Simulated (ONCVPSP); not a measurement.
## Varying the ONCV potential for Cm (Z = 96)

Base potential:

| Quantity | Value |
| --- | --- |
| Element | Cm |
| Generator | ONCVPSP 4.0.1 |
| Type | optimised norm-conserving Vanderbilt (ONCV) |
| Functional | LDA (Perdew-Wang 92) |
| Relativity | scalar-relativistic |
| Frozen core | [Xe] 4f14 5d10 |
| Valence charge | 18 |
| Reference configuration | 5f7 6s2 6p6 6d2 7s1 |
| Partial waves | 6s+7s: rc 2.10 bohr, ncon 4, nbas 7, qcut 6.7 1/bohr, 2 projectors; 6p: rc 1.90 bohr, ncon 4, nbas 7, qcut 4.8 1/bohr, 2 projectors, debl 4 Ha; 6d: rc 3.10 bohr, ncon 4, nbas 9, qcut 4.9 1/bohr, 2 projectors, debl 2.7 Ha; 5f: rc 1.35 bohr, ncon 5, nbas 9, qcut 13.4 1/bohr, 1 projector |
| Local potential | polynomial inside 1.15 bohr (lpopt 5, dvloc0 0 Ha) |
| Core correction | Teter function, fcfact 3.75, rcfact 1.75 |

All-electron outer shells of the reference configuration (LDA (PZ), scalar-relativistic, ld1.x):

```tsv
shell	level (eV)	outermost node (bohr)	outermost maximum (bohr)
5d	-120.30	0.40	0.73
6s	-55.50	0.71	1.23
6p	-25.38	0.82	1.49
5f	-6.18	0.40	0.91
7s	-4.47	1.60	3.23
6d	-1.81	0.98	2.31
```

Cutoffs, loose and tight: the cutoffs (Ha) at which the residual kinetic energy of the hardest occupied pseudo-wave falls to 1 and 0.1 mHa per electron. They do not see the model core or the augmentation charge, which bear on the density cutoff. Test errors are all-electron minus pseudo excitation energies from the reference, over the configurations 5f7 6s2 6p6 6d1 7s2; 5f7 6s2 6p6 6d1 7s1; 5f7 6s2 6p6 6d1 7s0; 5f7 6s2 6p6 6d1.5 7s1.5. A dash means not determined; rows that change the core or the reference have their own tests.

A true bound ghost makes a file unfit for plane-wave use even where its test errors are small: the radial tests pick states by their node count and pass the ghost by.

```tsv
change	outcome	cutoff, loose	cutoff, tight	bound ghosts	GHOST(+) flags above zero	largest test error (meV)
base	generated	66 Ha	75 Ha	s	p, d	-13
f: rc 0.9; local potential polynomial inside 0.90 bohr (lpopt 5, dvloc0 0 Ha)	generated	141 Ha	379 Ha	s, p, d	s	-14
f: rc 1.08; local potential polynomial inside 1.08 bohr (lpopt 5, dvloc0 0 Ha)	generated	77 Ha	89 Ha	s, p	d	-13
f: rc 1.16	generated	73 Ha	83 Ha	s	p, d	-13
f: rc 1.64	generated	55 Ha	63 Ha	s	p, d	-13
f: rc 1.74	generated	50 Ha	57 Ha	s	p, d	-13
f: rc 1.88	generated	49 Ha	57 Ha	s	p, d	-13
f: rc 2	generated	39 Ha	49 Ha	s	p, d	-12
```

Task: What comes out with this change to the base: f: rc 1.4?

Result: outcome: generated; cutoff, loose: 64 Ha; cutoff, tight: 73 Ha; bound ghosts: s; GHOST(+) flags above zero: p, d; largest test error (meV): -13.

Task: What comes out with this change to the base: f: rc 1.3?

Result: outcome: generated; cutoff, loose: 68 Ha; cutoff, tight: 77 Ha; bound ghosts: s; GHOST(+) flags above zero: p, d; largest test error (meV): -13.

Task: What comes out with this change to the base: f: rc 1.52?

Result: outcome: generated; cutoff, loose: 60 Ha; cutoff, tight: 68 Ha; bound ghosts: s; GHOST(+) flags above zero: p, d; largest test error (meV): -13.

Reading the sweep of the f radius (base included, trends over the rows without a ghost): Bound ghosts are found at 0.9, 1.08, 1.16, 1.3, 1.35, 1.4, 1.52, 1.64, 1.74, 1.88, 2 bohr. Every judged row has one, so this setting neither creates nor removes them.

Cost: 10 timed runs behind this took 5.3 to 5.5 s of wall time each (median 5.4 s), on one thread (processor not recorded).
